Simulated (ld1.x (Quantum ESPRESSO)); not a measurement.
# PBE PAW dataset for iridium (Ir), scalar-relativistic all-electron reference.

ld1.x (Quantum ESPRESSO) 7.5 was run on this input:

```
&input
   title='Ir', zed=77., rel=1, dft='PBE', iswitch=3,
   config='[Xe] 4f14 5d7 6s2 6p0',
   nld=3, rlderiv=1.85, eminld=-9.0, emaxld=5.0, deld=0.04
 /
 &inputp
   pseudotype=3, lpaw=.true., tm=.true., lloc=-1, rcloc=0.95,
   nlcc=.true., new_core_ps=.true.,
   which_augfun='BESSEL', rmatch_augfun=0.30,
   file_pseudopw='Ir.UPF', file_wfcaegen='ae.wfc', file_wfcncgen='nc.wfc', file_beta='beta', file_chi='chi', file_wfcusgen='us.wfc'
 /
6
5S  1  0   2.00   0.00  0.35  0.45  0.0
6S  2  0   2.00   0.00  0.35  0.45  0.0
5P  2  1   6.00   0.00  1.50  1.60  0.0
6P  3  1   0.00   0.00  1.50  1.60  0.0
5D  3  2   7.00   0.00  1.30  1.70  0.0
5D  3  2   0.00   2.95  1.30  1.70  0.0
 &test
   configts(1)='5s2 5p6 5d7 6s2 6p0'
 /
```

Command:

```bash
ld1.x < Ir.in > Ir.out
```

Resulting log (shortened: banner, matrices, multipoles, cross overlaps and the repeated all-electron block are left out):

```
[... start of the log left out ...]
     s(4D/4D) =  1.000000  <r> =   0.4784  <r2> =    0.2647  r(max) =   0.4247
     s(4F/4F) =  1.000000  <r> =   0.5352  <r2> =    0.3510  r(max) =   0.3940
     s(5D/5D) =  1.000000  <r> =   1.7200  <r2> =    3.5688  r(max) =   1.2920
     s(6S/6S) =  1.000000  <r> =   2.8992  <r2> =    9.6485  r(max) =   2.3838
     s(6P/6P) =  1.000000  <r> =   4.6523  <r2> =   25.8301  r(max) =   3.4684

     ------------------------ End of All-electron run ------------------------

     --------------------- Generating PAW atomic setup --------------------

      Generating local potential from pseudized AE potential:
      Matching radius rcloc =   0.9500

      Local pseudo, rcloc= 0.957 Estimated cut-off energy=    27.14 Ry

      Computing core charge for nlcc:

       r > 0.77 : true rho core
      Core charge pseudized with two Bessel functions
      Integrated core pseudo-charge :  31.08
      Wfc-us  5S rcutus= 0.452  Estimated cut-off energy=   321.17 Ry
      Wfc-us  6S rcutus= 0.452  Estimated cut-off energy=   337.45 Ry
      Wfc-us  5P rcutus= 1.618  Estimated cut-off energy=    32.19 Ry
      Wfc-us  6P rcutus= 1.618  Estimated cut-off energy=    56.97 Ry
      Wfc-us  5D rcutus= 1.701  Estimated cut-off energy=    39.54 Ry
      Wfc-us  5D rcutus= 1.701  Estimated cut-off energy=    61.30 Ry

     Required augmentation: BESSEL   radius:    0.300000
     Suggested rho cutoff for augmentation:1080.97 Ry

 %%%%%%%%%%%%%%%%%%%%%%%%%%%%%%%%%%%%%%%%%%%%%%%%%%%%%%%%%%%%%%%%%%%%%%%%%%%%%%
     Error in routine new_paw_hamiltonian (1):
     negative rho
 %%%%%%%%%%%%%%%%%%%%%%%%%%%%%%%%%%%%%%%%%%%%%%%%%%%%%%%%%%%%%%%%%%%%%%%%%%%%%%

     stopping ...
```

The run stopped because the spherical valence density built from the smooth waves and the augmentation charge turned negative at some radius.

The run took about 0.66 s on one core of a shared server CPU.
